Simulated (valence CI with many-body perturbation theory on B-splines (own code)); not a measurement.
# Which ion has this spectrum?

A relativistic CI+MBPT calculation for an atom or ion with 105 electrons gives these levels (cm⁻¹):

| J | Parity | E | g |
| --- | --- | --- | --- |
| 3/2 | even | 0.0 | 0.56 |
| 5/2 | even | 4783 | 1.05 |
| 3/2 | even | 7682 | 1.35 |
| 5/2 | odd | 7828 | 0.75 |
| 7/2 | even | 7900 | 1.15 |
| 1/2 | even | 8272 | 2.18 |
| 9/2 | even | 9597 | 1.17 |
| 3/2 | odd | 12524 | 0.64 |
| 5/2 | even | 13691 | 1.53 |
| 7/2 | even | 13988 | 1.00 |
| 1/2 | odd | 14028 | 1.10 |
| 3/2 | even | 15276 | 1.15 |
| 9/2 | even | 15498 | 1.10 |
| 5/2 | odd | 16092 | 1.07 |

The energies are calculated, with errors of perhaps 400 cm⁻¹, more in some levels.

(1) Which is it?
A. Db
B. Bh2+
C. Sg+
D. Hs3+

Answers

(1) A. Db, ground level (6d3/2^3 7s^2) J=3/2.

Run time: the calculation behind this took 18 min of wall time on one thread of Intel Xeon at 2.3 GHz. The host was shared with other jobs, which can slow a run.
